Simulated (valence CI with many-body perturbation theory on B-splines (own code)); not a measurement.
Ds XL: E2, M1 decay

Calculated by valence CI with perturbative core correlation (CI+MBPT): three valence electrons over a frozen Dirac-Fock core [Xe] 4f14, a basis of 9 s, 9 p, 10 d, 8 f, 5 g, 3 h, 1 i functions for each j, with the one-electron correlation potential Σ1, the two-electron term Σ2, the three-electron term Σ3, Breit, model QED; selected CI, second order for the rest (own B-spline code, finite nucleus).

No measured spectrum was set against this ion. As an estimate, large intervals hold to a few tenths of a per cent, small ones and those within an open d or f shell to about a per cent. Only levels of the ground parity were solved; by the run's estimate the other parity begins above the list, which can be wrong where configurations are misplaced.

Lines 1 to 50 of 51 in falling wavelength, among levels below 964330 cm⁻¹, chosen from the decays that carry over 1 % of a level's rate. Wavelengths and rates use the calculated energies. Electric multipoles are in the length gauge, E1 and E2 with the static RPA response of the core. S is in atomic units (e²a₀⁴ for E2 and M2, e²a₀⁶ for E3), for M1 in squared Bohr magnetons. Weak lines are less certain than strong ones. Lines between different terms over intervals too small for the method are left out, as are lines whose strength nearly cancels. The highest levels of a list are the least certain.

Levels are named by their leading jj configuration (3d3/2^4 stands for four electrons in 3d with j = 3/2), which in mixed levels can hold well under half, so a name can repeat and another be missing. Letters in brackets count levels of one name in rising energy.

| λ vac (Å) | Upper | Lower | Type | A (s⁻¹) | S (a.u.) |
| --- | --- | --- | --- | --- | --- |
| 3673 | (5d3/2^2 5d5/2) J=9/2 | (5d3/2^2 5d5/2) J=5/2 [a] | E2 | 1.08e-04 | 6.45e-04 |
| 3611 | (5d3/2^2 5d5/2) J=7/2 | (5d3/2^2 5d5/2) J=5/2 [a] | M1 | 2.15e+02 | 3.00e+00 |
| 1354 | (5d3/2^2 5d5/2) J=5/2 [b] | (5d3/2^2 5d5/2) J=3/2 | M1 | 7.90e+02 | 4.36e-01 |
| 435.7 | (5d5/2^3) J=3/2 | (5d3/2 5d5/2^2) J=3/2 [b] | M1 | 2.71e+04 | 3.33e-01 |
| 435.6 | (5d3/2 5d5/2^2) J=3/2 [a] | (5d3/2^2 5d5/2) J=5/2 [b] | M1 | 2.33e+04 | 2.85e-01 |
| 420.2 | (5d3/2 5d5/2^2) J=5/2 [a] | (5d3/2^2 5d5/2) J=5/2 [b] | M1 | 1.16e+05 | 1.91e+00 |
| 392.0 | (5d5/2^3) J=5/2 | (5d3/2 5d5/2^2) J=3/2 [b] | M1 | 6.25e+04 | 8.38e-01 |
| 379.1 | (5d3/2 5d5/2^2) J=7/2 [b] | (5d3/2^2 5d5/2) J=5/2 [b] | M1 | 3.74e+04 | 6.04e-01 |
| 378.8 | (5d3/2 5d5/2^2) J=5/2 [b] | (5d3/2^2 5d5/2) J=5/2 [b] | M1 | 1.31e+05 | 1.58e+00 |
| 376.7 | (5d3/2 5d5/2^2) J=7/2 [a] | (5d3/2^2 5d5/2) J=7/2 | M1 | 1.41e+05 | 2.24e+00 |
| 371.8 | (5d5/2^3) J=9/2 | (5d3/2 5d5/2^2) J=11/2 | M1 | 3.12e+04 | 5.95e-01 |
| 369.5 | (5d3/2^2 5d5/2) J=5/2 [a] | (5d3/2^3) J=3/2 | M1 | 4.35e+05 | 4.88e+00 |
| 357.8 | (5d3/2 5d5/2^2) J=9/2 | (5d3/2^2 5d5/2) J=7/2 | M1 | 1.60e+05 | 2.72e+00 |
| 357.2 | (5d3/2 5d5/2^2) J=9/2 | (5d3/2^2 5d5/2) J=9/2 | M1 | 2.79e+05 | 4.72e+00 |
| 357.1 | (5d5/2^3) J=3/2 | (5d3/2 5d5/2^2) J=5/2 [b] | M1 | 3.29e+04 | 2.22e-01 |
| 352.3 | (5d3/2^2 5d5/2) J=3/2 | (5d3/2^3) J=3/2 | M1 | 3.37e+05 | 2.19e+00 |
| 345.8 | (5d3/2 5d5/2^2) J=3/2 [a] | (5d3/2^2 5d5/2) J=1/2 | M1 | 8.70e+04 | 5.33e-01 |
| 341.3 | (5d5/2^3) J=9/2 | (5d3/2 5d5/2^2) J=9/2 | M1 | 3.35e+05 | 4.94e+00 |
| 341.1 | (5d3/2 5d5/2^2) J=7/2 [a] | (5d3/2^2 5d5/2) J=5/2 [a] | M1 | 6.03e+05 | 7.10e+00 |
| 337.0 | (5d3/2 5d5/2^2) J=1/2 | (5d3/2^2 5d5/2) J=1/2 | M1 | 5.17e+05 | 1.47e+00 |
| 336.4 | (5d3/2 5d5/2^2) J=5/2 [a] | (5d3/2^2 5d5/2) J=7/2 | M1 | 1.55e+04 | 1.32e-01 |
| 335.6 | (5d3/2^2 5d5/2) J=1/2 | (5d3/2^3) J=3/2 | M1 | 1.25e+05 | 3.50e-01 |
| 335.6 | (5d3/2^2 5d5/2) J=1/2 | (5d3/2^3) J=3/2 | E2 | 3.21e+03 | 2.44e-02 |
| 335.2 | (5d3/2^2 5d5/2) J=7/2 | (5d3/2^3) J=3/2 | E2 | 1.20e+03 | 3.62e-02 |
| 329.6 | (5d3/2 5d5/2^2) J=3/2 [a] | (5d3/2^2 5d5/2) J=3/2 | M1 | 4.97e+05 | 2.64e+00 |
| 329.1 | (5d3/2 5d5/2^2) J=11/2 | (5d3/2^2 5d5/2) J=9/2 | M1 | 1.69e+05 | 2.67e+00 |
| 327.2 | (5d5/2^3) J=5/2 | (5d3/2 5d5/2^2) J=5/2 [b] | M1 | 1.41e+05 | 1.10e+00 |
| 327.0 | (5d5/2^3) J=5/2 | (5d3/2 5d5/2^2) J=7/2 [b] | M1 | 9.14e+04 | 7.11e-01 |
| 326.8 | (5d5/2^3) J=3/2 | (5d3/2 5d5/2^2) J=5/2 [a] | M1 | 2.75e+05 | 1.42e+00 |
| 325.9 | (5d5/2^3) J=3/2 | (5d3/2 5d5/2^2) J=1/2 | M1 | 2.15e+05 | 1.10e+00 |
| 325.8 | (5d5/2^3) J=9/2 | (5d3/2 5d5/2^2) J=7/2 [a] | M1 | 4.72e+05 | 6.05e+00 |
| 321.6 | (5d3/2 5d5/2^2) J=1/2 | (5d3/2^2 5d5/2) J=3/2 | M1 | 3.41e+04 | 8.40e-02 |
| 320.7 | (5d3/2 5d5/2^2) J=5/2 [a] | (5d3/2^2 5d5/2) J=3/2 | M1 | 2.93e+05 | 2.15e+00 |
| 318.0 | (5d5/2^3) J=3/2 | (5d3/2 5d5/2^2) J=3/2 [a] | M1 | 3.23e+05 | 1.54e+00 |
| 318.0 | (5d3/2 5d5/2^2) J=3/2 [b] | (5d3/2^2 5d5/2) J=5/2 [b] | M1 | 2.59e+05 | 1.24e+00 |
| 315.9 | (5d3/2 5d5/2^2) J=3/2 [a] | (5d3/2^2 5d5/2) J=5/2 [a] | M1 | 2.10e+05 | 9.83e-01 |
| 309.5 | (5d3/2 5d5/2^2) J=7/2 [b] | (5d3/2^2 5d5/2) J=7/2 | M1 | 9.23e+04 | 8.12e-01 |
| 309.3 | (5d3/2 5d5/2^2) J=5/2 [b] | (5d3/2^2 5d5/2) J=7/2 | M1 | 1.27e+05 | 8.36e-01 |
| 309.1 | (5d3/2 5d5/2^2) J=7/2 [b] | (5d3/2^2 5d5/2) J=9/2 | M1 | 7.02e+04 | 6.15e-01 |
| 307.7 | (5d3/2 5d5/2^2) J=5/2 [a] | (5d3/2^2 5d5/2) J=5/2 [a] | M1 | 4.74e+04 | 3.07e-01 |
| 301.6 | (5d5/2^3) J=5/2 | (5d3/2 5d5/2^2) J=5/2 [a] | M1 | 2.59e+05 | 1.58e+00 |
| 294.1 | (5d5/2^3) J=5/2 | (5d3/2 5d5/2^2) J=3/2 [a] | M1 | 2.83e+05 | 1.60e+00 |
| 285.1 | (5d3/2 5d5/2^2) J=7/2 [b] | (5d3/2^2 5d5/2) J=5/2 [a] | M1 | 1.18e+04 | 8.09e-02 |
| 284.9 | (5d3/2 5d5/2^2) J=5/2 [b] | (5d3/2^2 5d5/2) J=5/2 [a] | M1 | 1.16e+04 | 5.95e-02 |
| 279.6 | (5d3/2^2 5d5/2) J=5/2 [b] | (5d3/2^3) J=3/2 | M1 | 3.06e+04 | 1.49e-01 |
| 279.6 | (5d3/2^2 5d5/2) J=5/2 [b] | (5d3/2^3) J=3/2 | E2 | 1.57e+03 | 1.44e-02 |
| 275.2 | (5d5/2^3) J=5/2 | (5d3/2 5d5/2^2) J=7/2 [a] | M1 | 1.47e+05 | 6.83e-01 |
| 267.5 | (5d3/2 5d5/2^2) J=3/2 [b] | (5d3/2^2 5d5/2) J=7/2 | E2 | 4.30e+03 | 2.10e-02 |
| 267.3 | (5d3/2 5d5/2^2) J=3/2 [b] | (5d3/2^2 5d5/2) J=1/2 | M1 | 5.73e+03 | 1.62e-02 |
| 257.5 | (5d3/2 5d5/2^2) J=3/2 [b] | (5d3/2^2 5d5/2) J=3/2 | M1 | 3.64e+04 | 9.21e-02 |

Timing: the calculation behind this took 79 s on one thread of Arm Neoverse V1. The host was shared with other jobs.
